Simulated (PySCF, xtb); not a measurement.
In(OH)3(OH2) (H5InO4), SMILES O.[OH][In]([OH])[OH] (of its parts, which are bonded in the computed structure), neutral, multiplicity 1.

GFN2-xTB (xtb) at its own geometry gives an orbital gap of 4.10 eV and a dipole moment of 1.76 D.

Geometry optimised at PBE-D3(BJ)/def2-SVP. The structure was generated by enumeration; whether it is a known compound was not checked. The def2 effective core potentials stand for the cores of In; spin–orbit coupling is left out. Other conformers were not sampled.

Q: What does M06-2X/def2-TZVP (PySCF) give? (An estimate is asked for; the answer gives what the named calculation found.)

A: gap 9.25 eV (levels -10.25 and -0.99 eV), dipole 1.37 D.
